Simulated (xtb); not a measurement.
xtb input (GFN2-xTB):

```bash
xtb mol.xyz --gfn 2 --sp --chrg 2 --uhf 1
```
mol.xyz:
```
3

Ga     0.00000000     0.00000000     0.00000000
F      0.00000000     0.00000000     1.67033866
F     -0.00000000    -0.00000000    -1.67033866
```

Output:

```
-----------------------------------------------------------
     |                   =====================                   |
     |                           x T B                           |
     |                   =====================                   |
     |                         S. Grimme                         |
     |          Mulliken Center for Theoretical Chemistry        |
     |                    University of Bonn                     |
      -----------------------------------------------------------

   xtb is free software: you can redistribute it and/or modify it under
   the terms of the GNU Lesser General Public License as published by
   the Free Software Foundation, either version 3 of the License, or
   (at your option) any later version.

   xtb is distributed in the hope that it will be useful,
   but WITHOUT ANY WARRANTY; without even the implied warranty of
   MERCHANTABILITY or FITNESS FOR A PARTICULAR PURPOSE.  See the
   GNU Lesser General Public License for more details.

   Cite this work as:
   * C. Bannwarth, E. Caldeweyher, S. Ehlert, A. Hansen, P. Pracht,
     J. Seibert, S. Spicher, S. Grimme, WIREs Comput. Mol. Sci., 2020, 11,
     e01493. DOI: 10.1002/wcms.1493

   for GFN2-xTB:
   * C. Bannwarth, S. Ehlert and S. Grimme., J. Chem. Theory Comput., 2019,
     15, 1652-1671. DOI: 10.1021/acs.jctc.8b01176
   for GFN1-xTB:
   * S. Grimme, C. Bannwarth, P. Shushkov, J. Chem. Theory Comput., 2017,
     13, 1989-2009. DOI: 10.1021/acs.jctc.7b00118
   for GFN0-xTB:
   * P. Pracht, E. Caldeweyher, S. Ehlert, S. Grimme, ChemRxiv, 2019, preprint.
     DOI: 10.26434/chemrxiv.8326202.v1
   for GFN-FF:
   * S. Spicher and S. Grimme, Angew. Chem. Int. Ed., 2020, 59, 15665-15673.
     DOI: 10.1002/anie.202004239

   for ALPB and GBSA implicit solvation:
   * S. Ehlert, M. Stahn, S. Spicher, S. Grimme, J. Chem. Theory Comput.,
     2021, 17, 4250-4261. DOI: 10.1021/acs.jctc.1c00471

   for ddCOSMO and CPCM-X implicit solvation:
   * M. Stahn, S. Ehlert, S. Grimme, J. Phys. Chem. A,
     2023, XX, XXXX-XXXX. DOI: 10.1021/acs.jpca.3c04382

   for DFT-D4:
   * E. Caldeweyher, C. Bannwarth and S. Grimme, J. Chem. Phys., 2017,
     147, 034112. DOI: 10.1063/1.4993215
   * E. Caldeweyher, S. Ehlert, A. Hansen, H. Neugebauer, S. Spicher,
     C. Bannwarth and S. Grimme, J. Chem. Phys., 2019, 150, 154122.
     DOI: 10.1063/1.5090222
   * E. Caldeweyher, J.-M. Mewes, S. Ehlert and S. Grimme, Phys. Chem. Chem. Phys.
     2020, 22, 8499-8512. DOI: 10.1039/D0CP00502A

   for sTDA-xTB:
   * S. Grimme and C. Bannwarth, J. Chem. Phys., 2016, 145, 054103.
     DOI: 10.1063/1.4959605

   in the mass-spec context:
   * V. Asgeirsson, C. Bauer and S. Grimme, Chem. Sci., 2017, 8, 4879.
[...]
         7        1.6226           -1.1911019             -32.4115
         8        1.6226           -1.1911019             -32.4115 (HOMO)
         9                         -1.0806711             -29.4066 (LUMO)
        10                         -0.7012813             -19.0828
        11                         -0.7012813             -19.0828
        12                         -0.6029903             -16.4082
        13                         -0.6029903             -16.4082
       ...                                ...                  ...
        17                          0.3461458               9.4191
      -------------------------------------------------------------
                  HL-Gap            0.1104309 Eh            3.0050 eV
             Fermi-level           -1.1632565 Eh          -31.6538 eV

 SCC (total)                   0 d,  0 h,  0 min,  0.003 sec
 SCC setup                      ...        0 min,  0.000 sec (  2.628%)
 Dispersion                     ...        0 min,  0.000 sec (  0.585%)
 classical contributions        ...        0 min,  0.000 sec (  0.391%)
 integral evaluation            ...        0 min,  0.000 sec ( 14.481%)
 iterations                     ...        0 min,  0.002 sec ( 58.645%)
 molecular gradient             ...        0 min,  0.001 sec ( 18.208%)
 printout                       ...        0 min,  0.000 sec (  4.613%)

         :::::::::::::::::::::::::::::::::::::::::::::::::::::
         ::                     SUMMARY                     ::
         :::::::::::::::::::::::::::::::::::::::::::::::::::::
         :: total energy              -9.156620085220 Eh    ::
         :: gradient norm              0.087163511159 Eh/a0 ::
         :: HOMO-LUMO gap              3.004976693913 eV    ::
         ::.................................................::
         :: SCC energy                -9.169974863394 Eh    ::
         :: -> isotropic ES            0.661082172168 Eh    ::
         :: -> anisotropic ES         -0.002092551529 Eh    ::
         :: -> anisotropic XC         -0.003834680266 Eh    ::
         :: -> dispersion             -0.000526805369 Eh    ::
         :: repulsion energy           0.013354778174 Eh    ::
         :: add. restraining           0.000000000000 Eh    ::
         :: total charge               2.000000000000 e     ::
         :::::::::::::::::::::::::::::::::::::::::::::::::::::

           -------------------------------------------------
          |                Property Printout                |
           -------------------------------------------------

    * Orbital Energies and Occupations

         #    Occupation            Energy/Eh            Energy/eV
      -------------------------------------------------------------
         1        2.0000           -1.4926153             -40.6161
         2        2.0000           -1.4597897             -39.7229
         3        2.0000           -1.2643605             -34.4050
         4        1.9783           -1.1942446             -32.4971
         5        1.8883           -1.1925960             -32.4522
         6        1.8883           -1.1925960             -32.4522
         7        1.6226           -1.1911019             -32.4115
         8        1.6226           -1.1911019             -32.4115 (HOMO)
         9                         -1.0806711             -29.4066 (LUMO)
        10                         -0.7012813             -19.0828
        11                         -0.7012813             -19.0828
        12                         -0.6029903             -16.4082
        13                         -0.6029903             -16.4082
Note: The following floating-point exceptions are signalling: IEEE_DENORMAL
normal termination of xtb
        14                         -0.4993199             -13.5872
        15                         -0.4993199             -13.5872
        16                          0.0567013               1.5429
        17                          0.3461458               9.4191
      -------------------------------------------------------------
                  HL-Gap            0.1104309 Eh            3.0050 eV
             Fermi-level           -1.1632565 Eh          -31.6538 eV

     #   Z          covCN         q      C6AA      α(0)
     1  31 Ga       1.389     1.180   222.822    35.524
     2   9 F        0.695     0.410     6.510     3.012
     3   9 F        0.695     0.410     6.510     3.012

 Mol. C6AA /au·bohr⁶  :        374.767855
 Mol. C8AA /au·bohr⁸  :      31016.995142
 Mol. α(0) /au        :         41.549006

Wiberg/Mayer (AO) data.
largest (>0.10) Wiberg bond orders for each atom

 ---------------------------------------------------------------------------
     #   Z sym  total        # sym  WBO       # sym  WBO       # sym  WBO
 ---------------------------------------------------------------------------
     1  31 Ga   2.129 --     3 F    1.065     2 F    1.065
     2   9 F    1.404 --     1 Ga   1.065     3 F    0.339
     3   9 F    1.404 --     1 Ga   1.065     2 F    0.339
 ---------------------------------------------------------------------------

Topologies differ in total number of bonds
Writing topology from bond orders to xtbtopo.mol

molecular dipole:
                 x           y           z       tot (Debye)
 q only:        0.000       0.000      -0.000
   full:       -0.000      -0.000      -0.000       0.000
molecular quadrupole (traceless):
                xx          xy          yy          xz          yz          zz
 q only:       -4.086       0.000      -4.086       0.000       0.000       8.172
  q+dip:       -3.239       0.000      -3.239      -0.000       0.000       6.479
   full:       -1.419       0.000      -1.419      -0.000       0.000       2.839

           -------------------------------------------------
          | TOTAL ENERGY               -9.156620085220 Eh   |
          | GRADIENT NORM               0.087163511159 Eh/α |
          | HOMO-LUMO GAP               3.004976693913 eV   |
           -------------------------------------------------

------------------------------------------------------------------------
------------------------------------------------------------------------
 total:
 SCF:
```
